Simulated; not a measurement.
Polarisabilities and homonuclear dispersion coefficients (atomic units). Code: a radial shooting solver on a logarithmic mesh with Libxc functionals. Model: scalar-relativistic Kohn-Sham, LDA (Slater exchange, Perdew-Wang correlation), spin-polarised, spherical densities, finite nucleus; open shells are filled with parallel spins first (spin-orbit coupling, left out, can overturn this in heavy ions); Fermi nuclear charge, rms radius of each element as measured or else 0.836 A^(1/3) + 0.57 fm. Response by self-consistent Sternheimer equations with the Hartree and adiabatic LDA kernel, the relativistic mass of each level held fixed and spin-orbit coupling left out. For heavy and open-shell atoms this level of theory can miss by tens of per cent. "Uncoupled" leaves out the induced potential. Quadrupole and octupole values are given only where no p, d or f shell is open.

species  configuration  alpha1 (bohr^3)  alpha1, uncoupled  alpha2 (bohr^5)  alpha3 (bohr^7)     C6      C8  recommended alpha1
Er       [Xe] 4f12 6s2            134.7              256.9                -                -   1885       -          150 +/- 10
Pu3+          [Rn] 5f5            9.707              20.68                -                -      -       -                   -
Ra2+              [Rn]            13.76              23.41            68.04            654.3  123.3    3178                   -
V+            [Ar] 3d4            18.22              22.02                -                -  69.46       -                   -
Tc        [Kr] 4d5 5s2            75.74              147.4                -                -  850.5       -           79 +/- 10
Sg3+     [Rn] 5f14 6d3            10.72              16.70                -                -  72.62       -                   -
Ra            [Rn] 7s2            218.4              377.9             6990           188400   4159  619100           246 +/- 4
Po            [Hg] 6p4            48.35              75.91                -                -      -       -            44 +/- 4

Recommended values: Schwerdtfeger and Nagle, table of static dipole polarisabilities (2023 update), measured or computed.

Cost: 8 timed runs behind this took 0.67 to 2.6 s of wall time each (median 2.2 s), on one thread (processor not recorded).
